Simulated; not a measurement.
Basis-set extrapolation for CH$_{5}$FN$_{2}$Si, SMILES `N[Si]1(F)CN1` (PBE0-D4/def2-TZVP geometry, frozen core). Multiplicity 1, RHF reference.

```
                      def2-TZVPP   def2-QZVPP
                 HF  -538.245509  -538.267261
    MP2 correlation    -0.950874    -1.025868
CCSD(T) correlation    -1.012889      not run
```

Energies in hartree. Use E(X) = E(∞) + A·exp(−7.88·√X) for Hartree–Fock and E(X) = E(∞) + B·X^(−2.97) for correlation, with X = 3 and 4, and add CCSD(T) minus MP2 of the smaller set to the MP2 limit.

**Question.** What is the CCSD(T) energy at the basis-set limit?

**Answer.** HF limit: -538.267261 + (-0.021752) × 0.13774 = -538.27026. MP2 limit: -1.025868 + (-0.074994) × 0.74074 = -1.08142. Higher-order term: -1.012889 − (-0.950874) = -0.06201. Total: -539.41369 hartree, 407.7 kJ/mol below CCSD(T)/def2-TZVPP.

Wall-clock times of runs on this molecule (10 atoms): PBE0-D4/def2-TZVPP single point, 1.2 s; PBE0-D4/def2-TZVP vibrational analysis, 68 s. They ran on 4 threads of Intel Xeon 6975P-C. The hosts were shared, so the times are rough. The program was a development build.
